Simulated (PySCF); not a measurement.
# Ac²⁺ (actinium, charge +2) across methods

[Rn] 7p1, 2P determinant (an excited configuration). All numbers are calculated (PySCF 2.14, the spin-free X2C one-electron Hamiltonian (Gaussian nucleus), in cc-pVDZ-X2C (9s8p6d4f1g, 100 functions)).

| method | E (hartree) | mean ε 6p α (eV) | mean ε 6p β (eV) | mean ε 7p α (eV) | Σ⟨r²⟩ (bohr²) | ⟨S²⟩ |
| --- | --- | --- | --- | --- | --- | --- |
| PBE | -25707.88 | -35.140 | -35.063 | -11.328 | 76.58 | 0.750 |
| r2SCAN | -25707.49 | -35.640 | -35.625 | -11.263 | 77.02 | 0.750 |
| LDA | -25692.86 | -35.346 | -35.270 | -11.299 | 76.23 | 0.750 |
| UHF | -25700.63753 | -40.677 | -40.537 | -12.404 | 79.41 | 0.750 |

Q: Estimate the same row for PBE0.

A: E (hartree) = -25707.42; mean ε 6p α (eV) = -36.821; mean ε 6p β (eV) = -36.730; mean ε 7p α (eV) = -11.710; Σ⟨r²⟩ (bohr²) = 76.96; ⟨S²⟩ = 0.750.

Spin-orbit coupling, absent here, splits the open shell strongly.
